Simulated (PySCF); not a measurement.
Finite-field polarisability of Br⁻ (bromine, charge -1)

[Kr], closed-shell 1S. Computed with PySCF 2.14 in aug-cc-pVQZ-PP with ECP10MDF (7s6p5d3f2g, 89 functions), with scalar relativity through the core potential. Frozen: 3s2 3p6 3d10. Energy changes in a uniform field (μhartree):

```json
{"axis": "x", "F (au)": "0.0022", "HF": "-98.468", "MP2": "-108.379", "CCSD": "-105.540", "CCSD(T)": "-108.584"}
{"axis": "x", "F (au)": "0.0044", "HF": "-394.171", "MP2": "-433.923", "CCSD": "-422.547", "CCSD(T)": "-434.768"}
```

(1) Derive α along x at CCSD(T) from the two fields.

(2) And the mean polarisability at each level?

The polarisability of an anion needs two sets of diffuse s and p functions; this basis lacks them, so these values show the method and not the converged property.

Answers

(1) With ΔE = −αF²/2 − γF⁴/24, α = −(16 ΔE(F) − ΔE(2F))/(6F²) = 44.85 bohr³.

(2) HF 40.68, MP2 44.77, CCSD 43.60, CCSD(T) 44.85 bohr³.
